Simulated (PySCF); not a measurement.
Order these species by their calculated properties.

Each SMILES stands for a single optimised conformer of the isolated species, non-relativistic unless stated. Electronic properties by PySCF.

Dipoles, sizes and rotational constants follow the conformer. The torsions of the flexible species, by atom-mapped SMILES:
- `[CH3:1][CH2:2][P@+:3]([CH3:4])([NH2:5])[N:6]([SiH3:7])[SiH3:8]`: C1–C2–P3–C4 57°, C2–P3–N6–Si7 147°, H–N5–P3–C2 -59°, H–N5–P3–C2 165°
- `[CH3:1][C:2]([CH3:3])([CH3:4])[C@@H:5]1[NH:6][CH2:7][C@H:8]1[F:9]`: C1–C2–C5–N6 172°
- `[CH3:1][CH2:2]/[CH:3]=[C:4](/[CH3:5])[CH2:6][C:7](=[O:8])[OH:9]`: C1–C2–C3–C4 -108°, C3–C4–C6–C7 -91°, C4–C6–C7–O8 -76°, H–O9–C7–C6 -177°
- `[CH3:1]/[N:2]=[CH:3]/[C:4]1=[CH:5][CH:6]=[C:7]([Cl:8])[SiH2:9]1`: N2–C3–C4–C5 180°
- `[CH3:1][CH:2]([CH3:3])[CH2:4][C:5]([CH3:6])([CH3:7])[CH3:8]`: C1–C2–C4–C5 171°, C2–C4–C5–C6 -159°
- `[F:1][C:2]([F:3])([F:4])[CH2:5][CH:6]1[CH2:7][CH2:8]1`: F1–C2–C5–C6 -59°, C2–C5–C6–C7 -85°
- `[CH2:1]=[C:2]([CH3:3])[CH2:4][O:5][C:6](=[O:7])[CH2:8][CH3:9]`: C1–C2–C4–O5 -119°, C2–C4–O5–C6 180°, C4–O5–C6–O7 1°, O5–C6–C8–C9 180°
- `[CH3:1]/[C:2](=[CH:3]\[CH:4]([F:5])[F:6])[CH2:7][F:8]`: C2–C3–C4–F5 -55°, C1–C2–C7–F8 177°

The conformers of `FC(F)[C@H]1CCO[SiH2]O1`, `CCC[C@H]1CC(=O)CO1` and `C=C1[C@@H](O)CC[C@H]1OC` aren't listed.

(1) Rank by smallest rotational constant, highest first (GFN2-xTB).
A. `C/N=C/C1=CC=C(Cl)[SiH2]1`
B. `CC(C)CC(C)(C)C`
C. `CC[P@+](C)(N)N([SiH3])[SiH3]`
D. `CC(C)(C)[C@@H]1NC[C@H]1F`
E. `C/C(CC(=O)O)=C/CC`
F. `FC(F)(F)CC1CC1`

(2) Give the two extremes of that set in cm⁻¹.

(3) Rank by dipole moment, lowest first (PBE0/pcSseg-1 at GFN2-xTB geometries).
A. `C/C(=C\C(F)F)CF`
B. `CC/C=C(/C)CC(=O)O`
C. `C=C(COC(CC)=O)C`
D. `C1[C@@H](F)[C@@H](N1)C(C)(C)C`
E. `CC(C)CC(C)(C)C`
F. `C/N=C/C1=CC=C(Cl)[SiH2]1`

(4) Rank by HOMO energy, highest first (PBE0/pcSseg-1 at GFN2-xTB geometries).
A. `CC(C)(C)[C@@H]1NC[C@H]1F`
B. `FC(F)[C@H]1CCO[SiH2]O1`
C. `CC(C)CC(C)(C)C`
D. `FC(F)(CC1CC1)F`
E. `C/C(=C\C(F)F)CF`
F. `C=C(C)COC(=O)CC`
G. `CC/C=C(/C)CC(=O)O`
H. `C/N=C/C1=CC=C(Cl)[SiH2]1`

(5) By how much do the two ends of that ranking differ?

(6) Rank by HOMO–LUMO gap, lowest first (PBE0/pcSseg-1 at GFN2-xTB geometries).
A. `C/C(=C\C(F)F)CF`
B. `FC(F)(F)CC1CC1`
C. `C=C1[C@@H](O)CC[C@H]1OC`
D. `CC(C)(C)[C@@H]1NC[C@H]1F`
E. `C/N=C/C1=CC=C(Cl)[SiH2]1`
F. `CCC[C@H]1CC(=O)CO1`
G. `CC/C=C(/C)CC(=O)O`
H. `C=C(C)COC(=O)CC`

## Answers

(1) F (1.196 GHz), B (1.114 GHz), D (1.036 GHz), E (0.814 GHz), C (0.711 GHz), A (0.466 GHz).

(2) `C/N=C/C1=CC=C(Cl)[SiH2]1`: 0.0155 cm⁻¹; `FC(F)(F)CC1CC1`: 0.0399 cm⁻¹.

(3) E (0.12 D), D (0.99 D), A (1.45 D), B (1.67 D), C (1.94 D), F (2.54 D).

(4) H (-6.38 eV), A (-6.75 eV), G (-6.88 eV), F (-7.54 eV), E (-7.72 eV), B (-7.92 eV), C (-8.40 eV), D (-8.58 eV).

(5) By 2.20 eV, between `C/N=C/C1=CC=C(Cl)[SiH2]1` and `FC(F)(F)CC1CC1`.

(6) E (4.18 eV), F (6.45 eV), G (6.85 eV), C (6.98 eV), A (7.18 eV), H (7.70 eV), D (7.91 eV), B (10.10 eV).

Run times: 11 timed runs behind this (PBE0/pcSseg-1 NMR shielding; inputs of 15 to 26 atoms) took 13 to 84 s of wall time each (median 40 s), on one thread of various Arm Neoverse and Intel Xeon processors (where recorded). Some hosts were shared, so the times are rough.
